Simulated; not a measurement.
Results of a calculation; reference values are marked as such.
Ionisation of Pu, [Rn] 5f6 7s2, to Pu+, [Rn] 5f6 7s1, under several functionals. Non-relativistic Kohn-Sham, spin-polarised, spherical densities, point nucleus; open shells are filled with parallel spins first (spin-orbit coupling, left out, can overturn this in heavy ions); a radial shooting solver on a logarithmic mesh with Libxc functionals.

functional         E(Pu) (hartree)  Exc (hartree)  IE (eV)  -e(HOMO) (eV)  <r> HOMO (bohr)  IE error (eV)
OLYP                   -27023.0887      -461.4877    4.867          2.845            5.023         -1.158
MS2 meta-GGA           -27011.6335      -449.7436    4.829          3.155            5.076         -1.196
PBEsol                 -27007.7630      -445.8447    5.009          3.131            4.899         -1.017
BLYP                   -27014.0647      -452.1835    5.023          2.967            4.882         -1.003
XLYP                   -27015.1479      -453.2747    5.073          2.981            4.890         -0.953
exchange-only B88      -27008.9629      -447.0415    4.319          2.532            5.070         -1.707
revTPSS                -27010.6577      -448.7478    4.926          3.136            5.006         -1.100
exchange-only LDA      -26992.9085      -430.8641    4.212          2.455            5.043         -1.814

NIST Atomic Spectra Database: 6.026 eV (measured). Closest: XLYP. The Delta-SCF values span 0.86 eV, the total energies 30.18 hartree. The highest occupied level is 7s. Relativity is left out here, which matters for elements this heavy. Open shells are spherical and high-spin; term and fine-structure splittings are not resolved.

Run times: 16 timed runs behind this needed 0.26 to 0.45 s of wall time each (median 0.28 s), on one thread (processor not recorded).
